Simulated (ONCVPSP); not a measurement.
Plane-wave convergence, ONCV potential for H

```
Element                 : hydrogen (H)
Generator               : ONCVPSP 4.0.1
Type                    : optimised norm-conserving Vanderbilt (ONCV)
Functional              : PBEsol
Relativity              : scalar-relativistic
Frozen core             : none
Valence charge          : 1
Reference configuration : 1s1
Partial waves           : 1s: rc 1.45 bohr, ncon 4, nbas 7, qcut 9.5 1/bohr, 1 projector; p scattering state at 0.21 Ha: rc 1.45 bohr, ncon 4, nbas 8, qcut 5.3 1/bohr, 2 projectors, debl 1.5 Ha
Local potential         : polynomial inside 0.95 bohr (lpopt 3, dvloc0 0 Ha)
Core correction         : none
```

Problem. For each optimised wave give the share of its norm inside rc, the residual kinetic energy above qcut (Ha) and the cutoffs (Ha) for errors of 10, 1, 0.1 and 0.01 mHa per electron.

Solution.

```json
{"wave": "1s", "norm inside rc": "0.502", "residual KE": "1.6e-09", "10 mHa": "7.8", "1 mHa": "15.5", "0.1 mHa": "22.9", "0.01 mHa": "29.3"}
{"wave": "p projector 1", "norm inside rc": "0.049", "residual KE": "2.9e-06", "10 mHa": "1.1", "1 mHa": "3.1", "0.1 mHa": "7.0", "0.01 mHa": "11.5"}
{"wave": "p projector 2", "norm inside rc": "0.220", "residual KE": "8.8e-05", "10 mHa": "4.5", "1 mHa": "8.8", "0.1 mHa": "13.8", "0.01 mHa": "17.9"}
```

The occupied waves need 15 Ha and 23 Ha for 1 and 0.1 mHa.

Run time: the ONCVPSP run behind this took 0.87 s of wall time on one thread (processor not recorded).
